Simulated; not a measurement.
Trend from Rf2+ to Hs2+: ionisation energy by Delta-SCF between NIST ground configurations, and size. Method: scalar-relativistic Kohn-Sham, r2SCAN, spin-polarised, spherical densities, finite nucleus; open shells are filled with parallel spins first (spin-orbit coupling, left out, can overturn this in heavy ions); meta-GGA in the generalised Kohn-Sham scheme; Fermi nuclear charge, rms radius of each element as measured or else 0.836 A^(1/3) + 0.57 fm; computed with a radial shooting solver on a logarithmic mesh with Libxc functionals.

| species | configuration | configuration of the ion | IE (eV) | NIST (eV) | kind | -e(HOMO) (eV) | outermost | <r> outermost (bohr) | r at 0.001 e/bohr^3 (bohr) |
|---|---|---|---|---|---|---|---|---|---|
| Rf2+ | [Rn] 5f14 7s2 | [Rn] 5f14 7s1 | 23.409 | 23.84 | theory | 20.364 (7s) | 7s | 2.85 | 4.27 |
| Db2+ | [Rn] 5f14 6d2 7s1 | [Rn] 5f14 6d2 | 25.151 | 23 | theory | 19.589 (6d) | 7s | 2.72 | 4.08 |
| Sg2+ | [Rn] 5f14 6d3 7s1 | [Rn] 5f14 6d3 | 26.698 | 25.8 | semi-emp. | 21.428 (6d) | 7s | 2.61 | 4.04 |
| Bh2+ | [Rn] 5f14 6d4 7s1 | [Rn] 5f14 6d4 | 28.144 | 26.7 | semi-emp. | 23.187 (6d) | 7s | 2.52 | 3.98 |
| Hs2+ | [Rn] 5f14 6d5 7s1 | [Rn] 5f14 6d4 7s1 | 30.295 | 29.3 | semi-emp. | 24.887 (6d) | 7s | 2.44 | 3.92 |

Reference values: NIST Atomic Spectra Database (exp. = measured, semi-emp. = semi-empirical, theory = theoretical value adopted there). Open shells are spherical and high-spin; term and fine-structure splittings are not resolved. Spin-orbit splitting is averaged out at the scalar-relativistic level.

Cost: 10 timed runs behind this took 0.26 to 0.44 s of wall time each (median 0.36 s), on one thread (processor not recorded).
